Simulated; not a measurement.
AuCBrO⁺, that is Au(CO)Br with one electron fewer, relaxed as a doublet with UKS r2SCAN-D4/def2-SVP, starting from the r2SCAN-D4/def2-SVP geometry of the neutral singlet. Force threshold 0.02 eV/Å.

In the def2 sets Au takes a core potential; there is no spin–orbit coupling. No other spin state of charge 1 was run.

Start:

Cartesian coordinates in Å:
```
Au 0.380 -0.416 0.304
C -0.746 0.817 -0.596
O -1.423 1.558 -1.137
Br 1.790 -1.959 1.429
```

Question: Estimate the energy that the relaxation releases and the steps that it takes.

Answer: 1.4 kcal/mol, in 6 steps; 3 min on 4 threads of Arm Neoverse N1 on a shared host. No frequencies were taken in this run, so the end may be a saddle point.

Question: Does the start keep its bonding and symmetry?

Answer: By distances, no bond broke or formed. The bond that changes most is Au1–C2, from 1.90 to 1.96 Å (atoms count from 1). Point group C∞v at the start, C∞v at the end, both within 0.05 Å.

Question: Predict the relaxed structure.

Answer: 
```xyz
4

Au    0.3903   -0.4272    0.3118
C    -0.7739    0.8470   -0.6182
O    -1.4421    1.5783   -1.1521
Br    1.8257   -1.9981    1.4584
```
Bond lengths: 1 × Au–C 1.96 Å; 1 × C–O 1.13 Å; 1 × Au–Br 2.42 Å.
